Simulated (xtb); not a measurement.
Intended: HFSi, charge -1, doublet, geometry from GFN2-xTB (a state made from the parent by changing its charge; the spin is typed, not shown lowest), GFN2-xTB with ALPB(water) run with xtb.

The xtb input:
```
$ xtb mol.xyz --gfn 2 --chrg -1 --uhf 1 --alpb water --json

# file mol.xyz
3
Si   -0.27983490   -0.36846220    0.50524387
H    -0.94901606   -1.24964024   -0.61977469
F     0.54074497    0.71201233   -0.71707105
```

What the program printed (banner, timings and long lists left out):

```
########################################################################
[ERROR] Program stopped due to fatal error
-2- reading geometry input 'mol.xyz' failed
-1- Error: Atom number missmatch in xyz file
 --> mol.xyz:1:1
  |
1 | 3
  | ^ found 2 atoms in input
  |
########################################################################
```

Q: Diagnose this run.

A: The XYZ file lacks its comment line. The program stops before any SCF cycle: `-1- Error: Atom number missmatch in xyz file`. Mend: add the second line.
```diff
 3
+
```
The mended run converges to -7.18291 Eh.
